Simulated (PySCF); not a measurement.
# Electronic structure of Bh⁸⁴⁺ (bohrium, charge +84) at the UHF level

Configuration: [Ar] 3d5, high-spin 6S determinant. All numbers are calculated (PySCF 2.14, scalar relativity by spin-free X2C-1e, in an even-tempered Gaussian basis (16 s from 32 bohr⁻², ratio 2.5; 13 p from 41 bohr⁻², ratio 2.5; 7 d from 41 bohr⁻², ratio 2.5; 4 f from 150 bohr⁻², ratio 2.7; 3 g from 230 bohr⁻², ratio 2.7)).

| Quantity | Value |
| --- | --- |
| Total energy | -32994.813518 hartree |
| One-electron energy | -36087.2330 hartree |
| Hartree (Coulomb) energy | 3459.3338 hartree |
| Exchange energy | -366.9143 hartree |
| ⟨S²⟩ | 8.7501 |
| ⟨L²⟩ | 0.000 |
| Sum of ⟨r⟩ | 1.828 bohr |
| Sum of ⟨r²⟩ | 0.2111 bohr² |

```tsv
shell	electrons	mean orbital energy (eV)	rms radius, mean of both spins (bohr)
1s α	1	-177383.1	0.0118
1s β	1	-177382.0	0.0118
2s α	1	-41187.6	0.0480
2s β	1	-41127.0	0.0480
2p α	3	-33925.2	0.0475
2p β	3	-33853.1	0.0475
3s α	1	-15617.7	0.120
3s β	1	-15523.5	0.120
3p α	3	-13576.7	0.127
3p β	3	-13471.2	0.127
3d α	5	-12197.2	0.116
```

Spin-orbit coupling, which splits the p, d and f shells strongly at this Z, is absent. Spin-orbit coupling is strong in this species (close to jj coupling), so the high-spin LS determinant is a model state, not a physical level.

Densities and radii are taken from the X2C orbitals without a picture-change correction, which distorts them close to the nucleus.

Spin-orbit constants ζ (cm⁻¹) from the X2C one-electron operator on these orbitals: bare nucleus, nucleus screened by l(l+1)(2l+1)/3 electrons, and screened by the Breit-Pauli mean field of the electrons.

| shell | bare | screened nucleus | mean field |
| --- | --- | --- | --- |
| 2p | 37350000 | 36650000 | 36520000 |
| 3p | 9963000 | 9777000 | 9754000 |
| 3d | 1438000 | 1304000 | 1291000 |
